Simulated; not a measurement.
Results of a calculation; reference values are marked as such.
Species: the berkelium ion Bk13+. Configuration: [Hg] 5f1 6p2 7s1 (not the ground configuration).

Level of theory: Dirac Kohn-Sham, PBE, spin-unpolarised, spherical densities, finite nucleus; open shells fill j = l - 1/2 first; Fermi nuclear charge, rms radius 5.82 fm (estimated from 0.836 A^(1/3) + 0.57 fm) (a radial shooting solver on a logarithmic mesh with Libxc functionals).

Energy parts (eV):
| part | energy |
|---|---|
| total | -874872.49 |
| kinetic | 1103663.84 |
| electron-nucleus | -2267179.72 |
| Hartree | 302756.99 |
| exchange-correlation | -14113.61 |

Orbitals (lengths in bohr, moments of r in powers of bohr):
orbital  occ.  eigenvalue (eV)   <1/r>
1s1/2       2        -131946.3   135.0
2s1/2       2        -25353.68   34.58
2p1/2       2        -24533.58   34.60
2p3/2       4        -19538.06   24.24
3s1/2       2        -6694.747   12.50
3p1/2       2        -6313.235   12.43
3p3/2       4        -5146.126   9.678
3d3/2       4        -4540.975   9.581
3d5/2       6        -4311.675   9.059
4s1/2       2        -1939.459   5.372
4p1/2       2        -1763.237   5.267
4p3/2       4        -1450.149   4.325
4d3/2       4        -1169.999   4.151
4d5/2       6        -1113.451   3.967
4f5/2       6        -744.9665   3.723
4f7/2       8        -729.5243   3.654
5s1/2       2        -624.9375   2.446
5p1/2       2        -552.7674   2.342
5p3/2       4        -471.2158   1.997
5d3/2       4        -363.1417   1.807
5d5/2       6        -350.2113   1.741
6s1/2       2        -260.0564   1.198
6p1/2       2        -232.7842   1.128
5f5/2       1        -225.6374   1.422
5f7/2       0        -223.0847   1.402
6p3/2       0        -209.6212   1.000
6d3/2       0        -169.8043  0.8854
6d5/2       0        -166.1442  0.8631
7s1/2       1        -142.8193  0.6896
7p1/2       0        -130.7917  0.6536
7p3/2       0        -121.3173  0.5995

The highest occupied level is 7s1/2 at -142.82 eV. The configuration is held as typed, so some empty levels lie below it. The electron density at the nucleus is 9.457e+06 e/bohr^3. Summed over all electrons, <r^2> = 25.86 bohr^2, which gives a Langevin (diamagnetic) susceptibility term of -20.5 x 10^-6 cm^3/mol. The density falls to 0.001 e/bohr^3 at r = 3.05 bohr.

Time and hardware: the run behind this took 0.19 s of wall time on one thread of Intel Xeon Platinum 8375C. The host was shared with other jobs.
